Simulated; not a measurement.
Ideal-gas functions of CHClFNOSi (`O=C=N[SiH](F)Cl`) at 500 K and 1 bar, from a frequency run at PBE0-D4/def2-TZVP.

Molar mass 125.56 g/mol, point group C1 (symmetry number 1), electronic degeneracy 1, moments of inertia 137.67, 358.92, 462.701 u Å². Harmonic wavenumbers (cm⁻¹, unscaled): 27, 44, 229, 263, 346, 553, 630, 638, 683, 830, 841, 936, 1532, 2325, 2422.

Use S(trans) = R[1.5 ln M + 2.5 ln T − 1.1517]; rotational temperatures θ = 24.2544 K / I; S(rot) = R[ln(√π/σ · √(T³/θAθBθC)) + 1.5]; for each mode x = 1.438777 ν̃/T, S = R[x/(eˣ − 1) − ln(1 − e⁻ˣ)] and H = RT x/(eˣ − 1); 1 cm⁻¹ = 0.0119627 kJ/mol; R = 8.31446 J/(mol·K).

By hand: the entropy, in J/(mol·K).

Translation 179.9. Rotation: θ = 0.1762, 0.0676, 0.0524 K, giving 125.4. Vibration, mode by mode: 29.56, 25.50, 11.93, 10.83, 8.69, 5.28, 4.42, 4.34, 3.92, 2.81, 2.74, 2.21, 0.55, 0.08, 0.06, in all 112.9. Electronic 0.0. Sum 418.2 J/(mol·K).

By hand: H − E and G − E in kJ/mol, counted from the electronic energy.

Zero-point energy ½ × 12299 × 0.0119627 = 73.6; thermal vibration 25.1; translation, rotation and pV give 4 RT = 16.6. H − E = 115.3 kJ/mol, and G − E = 115.3 − 500 × 418.2/1000 = -93.8 kJ/mol.

Vibration gives 27 % of the entropy, 55.1 J/(mol·K) of it from the modes under 150 cm⁻¹: soft modes count most, and the harmonic formula is weakest for them. The sum counts one conformer and one mirror image; others add a mixing term.

Wall times of runs on this molecule (7 atoms): PBE0-D4/def2-TZVP relaxation, 82 s; PBE0-D4/def2-TZVP vibrational analysis, 1.9 min. They ran on 4 threads (processor not recorded). The program was a development build.
